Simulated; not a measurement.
C10H15F3Hf⁻, that is HfCp*F3 with one electron more. Total charge -1; doublet. Geometry r2SCAN-D4/def2-SVP, that of the neutral singlet; atoms count from 1.

```xyz
29

Hf   -0.4542    1.3565   -1.1167
C     0.6709    1.5056    2.1945
C     0.3611    0.5315    1.1002
C    -0.9202   -0.0688    0.8698
C    -2.1566    0.1820    1.6797
C    -0.8035   -0.9591   -0.2469
C    -1.9013   -1.8121   -0.8027
C     0.5456   -0.8914   -0.7200
C     1.1360   -1.6424   -1.8749
C     1.2659    0.0257    0.1150
C     2.7158    0.3676   -0.0444
H     0.7723    0.9873    3.1639
H    -0.1222    2.2614    2.3005
H     1.6121    2.0426    2.0079
H    -3.0721   -0.0024    1.0976
H    -2.1970    1.2177    2.0508
H    -2.1932   -0.4812    2.5620
H    -1.7296   -2.0601   -1.8599
H    -1.9791   -2.7622   -0.2464
H    -2.8774   -1.3091   -0.7430
H     0.3595   -2.0386   -2.5458
H     1.7344   -2.5012   -1.5230
H     1.8028   -1.0029   -2.4746
H     2.9783    0.5261   -1.1023
H     3.3566   -0.4463    0.3388
H     2.9835    1.2825    0.5048
F    -2.0702    0.9844   -2.1126
F     0.9407    1.6975   -2.4147
F    -0.7588    3.0094   -0.1578
```

In the def2 sets Hf takes a core potential; there is no spin–orbit coupling. The highest occupied level of the charge -1 doublet lies above zero (up to 2.82 eV). By energy differences it is unbound by 1.22 eV (vertical, to the charge 0 singlet, at PBE0-D4/def2-SVP) and held by the finite basis.

Question: Estimate the Mulliken populations from the PBE0/def2-SVP orbitals of the program.

Answer: 
```json
{"atom": "Hf1", "charge (e)": "1.10", "spin (α − β)": "0.45", "d electrons": "2.15"}
{"atom": "C2", "charge (e)": "0.08", "spin (α − β)": "0.00", "d electrons": "–"}
{"atom": "C3", "charge (e)": "-0.24", "spin (α − β)": "-0.02", "d electrons": "–"}
{"atom": "C4", "charge (e)": "-0.36", "spin (α − β)": "0.16", "d electrons": "–"}
{"atom": "C5", "charge (e)": "0.09", "spin (α − β)": "-0.03", "d electrons": "–"}
{"atom": "C6", "charge (e)": "-0.26", "spin (α − β)": "0.19", "d electrons": "–"}
{"atom": "C7", "charge (e)": "0.09", "spin (α − β)": "-0.03", "d electrons": "–"}
{"atom": "C8", "charge (e)": "-0.33", "spin (α − β)": "0.14", "d electrons": "–"}
{"atom": "C9", "charge (e)": "0.08", "spin (α − β)": "-0.02", "d electrons": "–"}
{"atom": "C10", "charge (e)": "-0.27", "spin (α − β)": "-0.01", "d electrons": "–"}
{"atom": "C11", "charge (e)": "0.08", "spin (α − β)": "0.00", "d electrons": "–"}
{"atom": "H12", "charge (e)": "0.00", "spin (α − β)": "0.01", "d electrons": "–"}
{"atom": "H13", "charge (e)": "0.04", "spin (α − β)": "0.00", "d electrons": "–"}
{"atom": "H14", "charge (e)": "0.00", "spin (α − β)": "0.00", "d electrons": "–"}
{"atom": "H15", "charge (e)": "0.02", "spin (α − β)": "0.00", "d electrons": "–"}
{"atom": "H16", "charge (e)": "0.02", "spin (α − β)": "0.00", "d electrons": "–"}
{"atom": "H17", "charge (e)": "-0.01", "spin (α − β)": "0.03", "d electrons": "–"}
{"atom": "H18", "charge (e)": "0.01", "spin (α − β)": "0.00", "d electrons": "–"}
{"atom": "H19", "charge (e)": "-0.01", "spin (α − β)": "0.03", "d electrons": "–"}
{"atom": "H20", "charge (e)": "0.02", "spin (α − β)": "0.00", "d electrons": "–"}
{"atom": "H21", "charge (e)": "0.01", "spin (α − β)": "0.00", "d electrons": "–"}
{"atom": "H22", "charge (e)": "-0.01", "spin (α − β)": "0.02", "d electrons": "–"}
{"atom": "H23", "charge (e)": "0.03", "spin (α − β)": "0.00", "d electrons": "–"}
{"atom": "H24", "charge (e)": "0.04", "spin (α − β)": "0.00", "d electrons": "–"}
{"atom": "H25", "charge (e)": "0.00", "spin (α − β)": "0.01", "d electrons": "–"}
{"atom": "H26", "charge (e)": "0.01", "spin (α − β)": "0.00", "d electrons": "–"}
{"atom": "F27", "charge (e)": "-0.41", "spin (α − β)": "0.01", "d electrons": "–"}
{"atom": "F28", "charge (e)": "-0.41", "spin (α − β)": "0.02", "d electrons": "–"}
{"atom": "F29", "charge (e)": "-0.41", "spin (α − β)": "0.02", "d electrons": "–"}
```
Mulliken values and Mayer orders depend strongly on the basis.

Question: Where does the spin sit?

Answer: Summed by element: Hf 0.45, C 0.38, H 0.12, F 0.05, of 1 unpaired in all. Largest on single atoms: Hf1 0.45, C6 0.19, C4 0.16.

Question: And the Mayer bond orders between bonded heavy atoms (over 0.3)?

Answer: Hf1–C4 0.32 (2.49 Å); Hf1–C6 0.37 (2.50 Å); Hf1–C8 0.32 (2.49 Å); Hf1–F27 1.00 (1.93 Å); Hf1–F28 0.97 (1.94 Å); Hf1–F29 0.97 (1.93 Å); C2–C3 1.12 (1.50 Å); C3–C4 1.21 (1.43 Å); C3–C10 1.31 (1.43 Å); C4–C5 1.12 (1.50 Å); C4–C6 1.13 (1.43 Å); C6–C7 1.13 (1.50 Å); C6–C8 1.14 (1.43 Å); C8–C9 1.12 (1.50 Å); C8–C10 1.20 (1.43 Å); C10–C11 1.12 (1.50 Å).
